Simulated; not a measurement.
Program: an electronic-structure code. Geometries: PBE0-D4/def2-TZVP. ΔE: electronic, gas phase. CBS: MP2 limit from def2 TZ/QZ plus the TZ coupled-cluster correction, frozen cores. Functionals use def2-TZVPP. HSE06 is defined as in plane-wave codes. For Ge, Se outer-core shells are correlated without core-valence functions, which leaves a few kJ/mol of doubt a bond. Scalar relativity is left out up to krypton. Each species was taken in one conformer, which may not be the lowest.

Reaction (ligand exchange at a Ge–Se bond): `C[Se][GeH3]` + `OC(F)(F)F` → `FC(F)(F)[O][GeH3]` + `C[SeH]`

Is it downhill or uphill in electronic energy at CCSD(T)/CBS, and by how much? (Estimate.)

Computed: Uphill: ΔE = +0.25 eV.

What do these levels give: HSE06-D4, CAM-B3LYP-D4, CAM-B3LYP, HF/def2-SVP, CCSD(T)/def2-TZVPP, MP2/def2-QZVPP? (An estimate is asked.)

The program gave: HSE06-D4 0.34, CAM-B3LYP-D4 0.15, CAM-B3LYP 0.14, HF/def2-SVP 0.12, CCSD(T)/def2-TZVPP 0.21, MP2/def2-QZVPP 0.27 eV.

Largest T1 diagnostic among the species: 0.012.

At CCSD(T), def2-SVP lies −0.10 eV from the extrapolated value and def2-TZVPP −0.05 eV. In def2-TZVPP, CCSD(T) changes the Hartree–Fock value by +0.07 eV (the triples alone add +0.01 eV) and MP2 changes it by +0.11 eV. Leaving LDA and LC-ωPBE aside and taking each functional with its dispersion term where it has one, the values spread over 0.18 eV, from CAM-B3LYP-D4 to HSE06-D4.

Wall-clock times of runs on species here (6 to 9 atoms): CAM-B3LYP-D4/def2-TZVPP single point (4 runs), 1.6 to 4.2 s each; B3LYP-D4/def2-TZVPP single point (4 runs), 2 to 5.5 s each; MP2/def2-QZVPP single point (4 runs), 9.5 to 28 s each; PBE0-D4/def2-TZVP vibrational analysis (4 runs), 43 s to 3.1 min each. They ran on 2 to 4 threads of Arm Neoverse V1 (where recorded). Some hosts were shared with other jobs. The program was a development build.
